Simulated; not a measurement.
The numbers below are computed, except where a source is named.
All-electron atom: Md33+ in [Xe] 4f14. Level of theory: non-relativistic Kohn-Sham, TPSS, spin-polarised, spherical densities, point nucleus; meta-GGA in the generalised Kohn-Sham scheme; relativity is left out, which matters for an element this heavy (a radial shooting solver on a logarithmic mesh with Libxc functionals).

Normalised radial functions P(r) = r R(r), r in bohr:

```
   r/bohr * 5p (the largest magnitude, 1.59, reaches the edge; | marks zero)
 0.000647                             *
0.0008358                             *
 0.001088                             *
 0.001417                             *
 0.001831                             *
 0.002384                             *
 0.003104                             *
 0.004009                             |*
 0.005221                             |*
 0.006798                             | *
 0.008781                             |  *
  0.01143                             |   *
  0.01489                             |    *
  0.01923                             |      *
  0.02504                             |       *
  0.03261                             |        *
  0.04212                             |      *
  0.05485                             | *
  0.07142                        *    |
  0.09226                  *          |
   0.1201                  *          |
   0.1564                           * |
   0.2021                             |          *
   0.2631                             |                *
   0.3426                             |    *
   0.4426              *              |
   0.5763  *                          |
   0.7504       *                     |
   0.9694                    *        |
    1.262                           * |
    1.644                             *
```

5p: eigenvalue -1125.9 eV, 3 radial nodes at r = 0.0594, 0.163, 0.368 bohr, <r> = 0.605 bohr, 90 % of the charge inside 0.843 bohr.

Time and hardware: the run behind this needed 0.21 s on one thread (processor not recorded).
